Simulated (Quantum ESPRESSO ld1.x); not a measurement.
Species: Am. Configuration: [Rn] 5f7 7s2 (the NIST ground configuration).

Calculated with ld1.x of Quantum ESPRESSO 7.5: scalar-relativistic Kohn-Sham, LDA (Slater exchange, VWN5 correlation), spin-polarised, spherical densities, point nucleus; open shells are filled with parallel spins first.

Energy parts (eV):
part                      energy
total                  -826566.1
kinetic                 987543.2
electron-nucleus      -2107290.6
Hartree                 306406.7
exchange-correlation    -13225.4

Orbitals (lengths in bohr, moments of r in powers of bohr; <r^-3> diverges for s and p1/2):
| orbital | occ. | eigenvalue (eV) | <r^-3> |
|---|---|---|---|
| 1s down | 1 | -125568 | - |
| 1s up | 1 | -125568 | - |
| 2s up | 1 | -23769.1 | - |
| 2s down | 1 | -23769.1 | - |
| 2p up | 3 | -19503.0 | 54520 |
| 2p down | 3 | -19503.0 | 54520 |
| 3s up | 1 | -6061.62 | - |
| 3s down | 1 | -6060.92 | - |
| 3p up | 3 | -4887.72 | 13390 |
| 3p down | 3 | -4887.00 | 13390 |
| 3d up | 5 | -3923.36 | 1443 |
| 3d down | 5 | -3922.78 | 1444 |
| 4s up | 1 | -1571.32 | - |
| 4s down | 1 | -1570.80 | - |
| 4p up | 3 | -1188.62 | 3584 |
| 4p down | 3 | -1188.14 | 3584 |
| 4d up | 5 | -822.521 | 354.3 |
| 4d down | 5 | -821.994 | 354.3 |
| 4f up | 7 | -440.581 | 80.31 |
| 4f down | 7 | -439.843 | 80.32 |
| 5s up | 1 | -353.688 | - |
| 5s down | 1 | -351.357 | - |
| 5p up | 3 | -233.387 | 881.9 |
| 5p down | 3 | -230.440 | 889.7 |
| 5d up | 5 | -112.131 | 71.66 |
| 5d down | 5 | -108.621 | 72.45 |
| 6s up | 1 | -52.2110 | - |
| 6s down | 1 | -48.7403 | - |
| 6p up | 3 | -23.9166 | 136.3 |
| 6p down | 3 | -21.2949 | 127.7 |
| 7s up | 1 | -4.2338 | - |
| 7s down | 1 | -3.7842 | - |
| 5f up | 7 | -3.7627 | 7.262 |
| 5f down | 0 | -0.4096 | 6.697 |

The highest occupied level is 5f up at -3.763 eV. Spin moment in Bohr magnetons: 7. For comparison, the ionisation energy in NIST's Atomic Spectra Database is 5.974 eV (measured). In exact Kohn-Sham theory the highest level is minus the ionisation energy, but local and semilocal functionals leave it too shallow, through self-interaction and a potential that decays too fast; potentials with the right tail come closer. Summed over all electrons, <r^2> = 95.13 bohr^2, which gives a Langevin (diamagnetic) susceptibility term of -75.3 x 10^-6 cm^3/mol.

Beside tabulated values, note that scalar-relativistic runs lack spin-orbit coupling.

The calculation behind this needed 1.2 s (wall time) on one thread (processor not recorded).
